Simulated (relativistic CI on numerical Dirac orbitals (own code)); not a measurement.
# Rf15+: q coefficients and field-shift factors

These numbers are calculated, not measured: Dirac-Coulomb-Breit CI, orbitals from a KLI potential per configuration, derivatives by finite differences, unscaled Slater integrals, QED left out (own radial code, finite nucleus).

Configuration list (outside the closed core [Xe] 4f14 5d10): 5f⁸6s²6p, 5f¹⁰6s. The list is cut by size and lacks configurations that can hold low levels.

With x = (α/α₀)² − 1 an excitation energy changes as ω = ω₀ + qx; K = 2q/ω₀ is the relative enhancement. Terms are leading LS components, so labels can repeat. The field-shift factor is F = δν/δ⟨r²⟩ for the transition from the lowest level.

Lowest level 5f⁸6s²6p ⁸D°11/2.

| Level | ω₀ (cm⁻¹) | q (cm⁻¹) | K | F (GHz/fm²) |
| --- | --- | --- | --- | --- |
| 5f⁸6s²6p ⁶G°13/2 | 8464.1 | 4990 | 1.18 | -8.46 |
| 5f⁸6s²6p ⁶D°7/2 | 8710.9 | -1404 | -0.322 | -2.3 |
| 5f⁸6s²6p ⁸F°9/2 | 11736.4 | 13380 | 2.28 | 9.17 |
| 5f⁸6s²6p ⁴F°9/2 | 16018.7 | 2.067 | 0.000258 | -5.45 |
| 5f⁸6s²6p ⁸G°5/2 | 19138.4 | 14920 | 1.56 | 10.5 |
| 5f⁸6s²6p ⁸G°3/2 | 19541.5 | 6788 | 0.695 | 3.72 |
| 5f⁸6s²6p ⁶G°11/2 | 23979.5 | 9427 | 0.786 | 2.93 |
| 5f⁸6s²6p ⁸G°1/2 | 25400.0 | 17160 | 1.35 | 14.3 |
| 5f⁸6s²6p ⁴D°5/2 | 26543.5 | 7612 | 0.574 | -4.79 |
| 5f⁸6s²6p ⁸G°7/2 | 27641.0 | 13180 | 0.954 | 5.14 |
| 5f⁸6s²6p ⁶F°3/2 | 33010.2 | 20580 | 1.25 | 3.66 |
| 5f⁸6s²6p ⁸D°11/2 | 34658.2 | 15270 | 0.881 | -1.96 |
| 5f⁸6s²6p ⁶D°1/2 | 34782.0 | 25400 | 1.46 | -1.63 |
| 5f⁸6s²6p ⁴L°13/2 | 35136.7 | 2320 | 0.132 | 0.852 |
| 5f⁸6s²6p ⁸F°7/2 | 36419.9 | 26040 | 1.43 | 16.5 |
| 5f⁸6s²6p ⁴I°9/2 | 41101.1 | 7867 | 0.383 | 7.11 |
| 5f⁸6s²6p ⁴I°15/2 | 43879.6 | 7026 | 0.32 | 8.57 |
| 5f⁸6s²6p ⁶P°7/2 | 44519.2 | 12570 | 0.565 | 5.71 |
| 5f⁸6s²6p ⁶K°19/2 | 44591.5 | 11570 | 0.519 | 8.28 |
| 5f⁸6s²6p ⁴M°21/2 | 45452.3 | 10690 | 0.47 | 7.1 |
| 5f⁸6s²6p ⁶I°11/2 | 46662.5 | 12960 | 0.555 | 11.7 |
| 5f⁸6s²6p ⁴H°13/2 | 47328.0 | 14430 | 0.61 | 3.39 |
| 5f⁸6s²6p ⁶L°17/2 | 47334.7 | 10790 | 0.456 | 11.5 |

At this charge energies of transitions that change n are usually good to better than 1 %, and those within a shell (Δn = 0) to a few per cent. Terms inside the open d or f shell come out 10 to 20 % too wide with unscaled integrals. Levels and lines within the n = 5 or 6 shells can be off by up to 10 % or somewhat more, and those that change n by about 2 %, since core polarisation is missing.
